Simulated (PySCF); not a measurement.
[Mo(F)(CH3)5], neutral singlet in the gas phase. 

Z-matrix (Å, degrees):
```
Mo
F 1 1.8788
C 1 2.1207 2 96.50
H 3 1.1062 1 117.98 2 -81.34
H 3 1.1112 4 109.68 1 125.78
H 3 1.1145 4 109.34 5 119.25
C 1 2.1264 2 93.45 6 80.55
H 7 1.1069 1 117.12 2 -169.37
H 7 1.1093 8 109.75 1 126.98
H 7 1.1149 8 109.54 9 118.88
C 1 2.1654 2 78.00 6 -150.32
H 11 1.1023 1 119.17 2 176.95
H 11 1.1109 12 110.82 1 121.61
H 11 1.1128 12 110.49 13 121.19
C 1 2.1852 2 136.39 13 -76.96
H 15 1.1048 1 117.30 2 92.91
H 15 1.1095 16 109.51 12 99.30
H 15 1.1151 16 108.53 17 117.67
C 1 2.1976 2 131.05 13 37.61
H 19 1.1049 1 116.97 2 -101.95
H 19 1.1108 20 109.04 16 96.33
H 19 1.1123 20 108.99 21 117.75
```
Charge 0, multiplicity 1.

All levels are single points at this geometry (BP86-D3(BJ)/def2-SVP); Pople sets use spherical d functions. Orbital energies aren't observables, and empty levels follow the basis.

```tsv
level	HOMO (eV)	LUMO (eV)	gap (eV)	dipole (D)	vertical IE, Delta-SCF (eV)
PBE-D3(BJ)/def2-TZVP in PySCF	-6.27	-3.50	2.77	1.28	–
TPSSh-D3(BJ)/def2-TZVP in PySCF	-6.79	-3.02	3.77	1.32	–
B3LYP/6-311+G** (LANL2DZ on Mo) in PySCF	-7.33	-3.00	4.33	1.64	–
B3LYP/6-31G* (LANL2DZ on Mo) in PySCF	-7.05	-2.65	4.40	1.33	8.92
M06-2X/6-31G* (LANL2DZ on Mo) in PySCF	-8.48	-1.50	6.98	1.49	–
SVWN5/6-31G* (LANL2DZ on Mo) in PySCF	-6.13	-3.51	2.62	1.26	8.75
```
